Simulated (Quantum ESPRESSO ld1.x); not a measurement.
The numbers below are computed, except where a source is named.
The nuclear charge of the protactinium ion Pa2+ is varied continuously with 89 electrons held in [Rn] 5f2 6d1. Level of theory: Dirac Kohn-Sham, PBE, spin-unpolarised, spherical densities, point nucleus; open shells are shared between the two j in proportion to 2j + 1 (ld1.x of Quantum ESPRESSO 7.5). By the Hellmann-Feynman theorem dE/dZ = E(electron-nucleus)/Z, the electronic potential at the nucleus.

[
 {"Z": "90", "E (hartree)": "-26536.16", "E(electron-nucleus)/Z (hartree)": "-757.795", "HOMO": "5f7/2", "e(HOMO) (eV)": "-3.740", "<r> HOMO (bohr)": "2.085"},
 {"Z": "90.2", "E (hartree)": "-26688.02", "E(electron-nucleus)/Z (hartree)": "-760.741", "HOMO": "5f7/2", "e(HOMO) (eV)": "-5.540", "<r> HOMO (bohr)": "1.907"},
 {"Z": "90.4", "E (hartree)": "-26840.46", "E(electron-nucleus)/Z (hartree)": "-763.689", "HOMO": "5f7/2", "e(HOMO) (eV)": "-7.569", "<r> HOMO (bohr)": "1.787"},
 {"Z": "90.6", "E (hartree)": "-26993.49", "E(electron-nucleus)/Z (hartree)": "-766.643", "HOMO": "5f7/2", "e(HOMO) (eV)": "-9.776", "<r> HOMO (bohr)": "1.698"},
 {"Z": "90.8", "E (hartree)": "-27147.12", "E(electron-nucleus)/Z (hartree)": "-769.602", "HOMO": "6d5/2", "e(HOMO) (eV)": "-12.010", "<r> HOMO (bohr)": "2.946"},
 {"Z": "91", "E (hartree)": "-27301.33", "E(electron-nucleus)/Z (hartree)": "-772.569", "HOMO": "6d5/2", "e(HOMO) (eV)": "-13.717", "<r> HOMO (bohr)": "2.856"},
 {"Z": "91.2", "E (hartree)": "-27456.14", "E(electron-nucleus)/Z (hartree)": "-775.543", "HOMO": "6d5/2", "e(HOMO) (eV)": "-15.497", "<r> HOMO (bohr)": "2.774"},
 {"Z": "91.4", "E (hartree)": "-27611.55", "E(electron-nucleus)/Z (hartree)": "-778.525", "HOMO": "6d5/2", "e(HOMO) (eV)": "-17.344", "<r> HOMO (bohr)": "2.700"},
 {"Z": "91.6", "E (hartree)": "-27767.55", "E(electron-nucleus)/Z (hartree)": "-781.516", "HOMO": "6d5/2", "e(HOMO) (eV)": "-19.255", "<r> HOMO (bohr)": "2.633"},
 {"Z": "91.8", "E (hartree)": "-27924.16", "E(electron-nucleus)/Z (hartree)": "-784.515", "HOMO": "6d5/2", "e(HOMO) (eV)": "-21.227", "<r> HOMO (bohr)": "2.571"},
 {"Z": "92", "E (hartree)": "-28081.36", "E(electron-nucleus)/Z (hartree)": "-787.523", "HOMO": "6d5/2", "e(HOMO) (eV)": "-23.257", "<r> HOMO (bohr)": "2.513"}
]

The central difference of E at Z = 91 is -772.570 hartree, to compare with the third column; the second derivative is -14.9 hartree.

Cost: 11 timed runs behind this took 1.4 to 2.9 s of wall time each (median 1.9 s), on one thread (processor not recorded).
